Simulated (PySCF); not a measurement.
Predicted microwave data (PBE0/def2-SVPD in PySCF (dipole) on a GFN2-xTB geometry, gas phase) for one isomer of C5H7F3:

* Rotational constants: A = 3518, B = 1547, C = 1423 MHz
* Dipole components: |μa| = 1.30 D, |μb| = 1.50 D, |μc| = 0.79 D
* Inertial defect: -115.10 u·Å²
* κ: -0.88

Problem. Which structure is it? (One computed conformer of each.)
A. `[F:1][CH:2]([F:3])[C:4]1([F:5])[CH2:6][CH2:7][CH2:8]1` with F1–C2–C4–F5 -77°, C2–C4–C6–C7 -108°, C4–C6–C7–C8 -10°, C6–C7–C8–C4 10°, C2–C4–C8–C7 108°
B. `[F:1][C@@H:2]1[CH2:3][CH2:4][C:5]([F:6])([F:7])[CH2:8]1` with F1–C2–C3–C4 -84°, C2–C3–C4–C5 -38°, C3–C4–C5–F6 -92°, C4–C5–C8–C2 -8°
C. `[CH2:1]=[CH:2][CH2:3][CH2:4][C:5]([F:6])([F:7])[F:8]` with C1–C2–C3–C4 -119°, C2–C3–C4–C5 180°

Solution. B. It is F[C@@H]1CCC(F)(F)C1, an asymmetric top, point group C1. The candidates at the same level (rigid rotor, commonest isotopes):

```json
{"SMILES": "F[C@@H]1CCC(F)(F)C1", "A (MHz)": "3518", "B (MHz)": "1547", "C (MHz)": "1423", "μa (D)": "1.30", "μb (D)": "1.50", "μc (D)": "0.79", "Δ (u·Å²)": "-115.10", "point group": "C1", "rotor": "asymmetric top"}
{"SMILES": "C=CCCC(F)(F)F", "A (MHz)": "4641", "B (MHz)": "943.2", "C (MHz)": "937.4", "μa (D)": "2.22", "μb (D)": "0.52", "μc (D)": "0.60", "Δ (u·Å²)": "-105.55", "point group": "C1", "rotor": "near-prolate asymmetric top"}
{"SMILES": "FC(F)C1(F)CCC1", "A (MHz)": "2782", "B (MHz)": "1873", "C (MHz)": "1526", "μa (D)": "1.63", "μb (D)": "0.73", "μc (D)": "0.55", "Δ (u·Å²)": "-120.40", "point group": "C1", "rotor": "asymmetric top"}
```

`C=CCCC(F)(F)F` has B 39 % too low; `FC(F)C1(F)CCC1` has B 21 % too high. No structure here is proved a minimum.

Cost: 3 timed runs behind this (TDDFT PBE0/def2-SVPD; inputs of 15 atoms) needed 34 to 90 s of wall time each, on one thread of various Arm Neoverse processors. The hosts were shared, so the times are rough.
